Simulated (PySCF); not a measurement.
# Computed structure and properties of [Tl(CO)]3+

System: [Tl(CO)]3+ (singlet); start: template (C∞v). Method: PySCF 2.14.0, RKS PBE0, Tl def2-SVP with ECP60, C def2-SVP, O def2-SVP; non-relativistic Hamiltonian with scalar-relativistic core potentials where named; density fitting; no spin-orbit coupling.

Input of the relaxation:

```python
mol = gto.M(atom='''
Tl     0.00000    -0.00000    -0.33875
C      0.00000     0.00000     1.82325
O      0.00000     0.00000     2.97325''',
    basis={'Tl': 'def2-SVP', 'C': 'def2-SVP', 'O': 'def2-SVP'},
    ecp={'Tl': 'def2-SVP'},
    charge=3, spin=0)
mf = dft.RKS(mol, xc='PBE0')
mf.grids.atom_grid = (50, 194)
mf = mf.density_fit()  # fitting sets: Tl def2-universal-JKFIT, C def2-universal-JKFIT, O def2-universal-JKFIT
mf.conv_tol = 1e-08; mf.max_cycle = 55
mf.kernel(dm0)  # dm0: converged density of the start geometry
# quasi-Newton relaxation in Cartesian coordinates to a largest gradient under 0.00045 Eh/bohr, steps kept in the point group
```

Run from Python with OMP_NUM_THREADS=2; the lines above give its settings. Where DIIS fails, smearing, a level shift and second-order steps follow.
It took 5.1 s on 2 threads of Arm Neoverse V2 (shared host), from the converged density of the start.

Course of the relaxation:

```
step  energy above end (eV)  largest force component within the symmetry (eV/Å)
   0                 0.1770                                               6.318
   1                 0.0482                                               2.208
   2                 0.0200                                               0.810
   3                 0.0042                                               0.238
   4                 0.0001                                               0.062
   5                 0.0000                                               0.008
   6                 0.0000                                               0.000
```

Relaxed geometry (C∞v):

```xyz
3

Tl    0.0000    0.0000   -0.4123
C     0.0000    0.0000    1.8802
O     0.0000    0.0000    2.9898
```

```
    contact      Å
Tl1–C2 (CO)  2.293
```

On the finer grid (75, 302):

- HOMO: -32.71 eV
- LUMO: -27.94 eV
- Dipole about the centre of mass: 4.14 D
- Set of Mulliken populations of Tl1 outside the core potential: s 2.75, p 6.13, d 10.02
- D3(BJ) dispersion energy (not in the energies): -0.048 eV

| atom | Mulliken (e) | Löwdin (e) | spin (e) |
| --- | --- | --- | --- |
| Tl1 | 2.10 | 2.07 | 0.00 |
| C2 | 0.43 | 0.42 | 0.00 |
| O3 | 0.47 | 0.51 | 0.00 |

On the grid (50, 194), as all that follows. Harmonic modes: a minimum; lowest 255 cm⁻¹ (negative: unstable), highest 2414 cm⁻¹, zero-point energy 0.200 eV.

Taking off one CO (charge 0, singlet; the rest: singlet) in vacuum, both parts rigid, costs 7.40 eV; the small basis without counterpoise inflates it. Parting with an electron moved from the ligand to the metal can be far cheaper, even downhill.

Rigid scan of CO along the line from its metal:

(distance to C2 (Å), energy (eV)): (1.99, 0.456), (2.09, 0.170), (2.19, 0.036), (2.29, 0.000), (2.39, 0.025), (2.49, 0.085), (2.69, 0.242)

One start shape was tried, so this needn't be the lowest isomer.
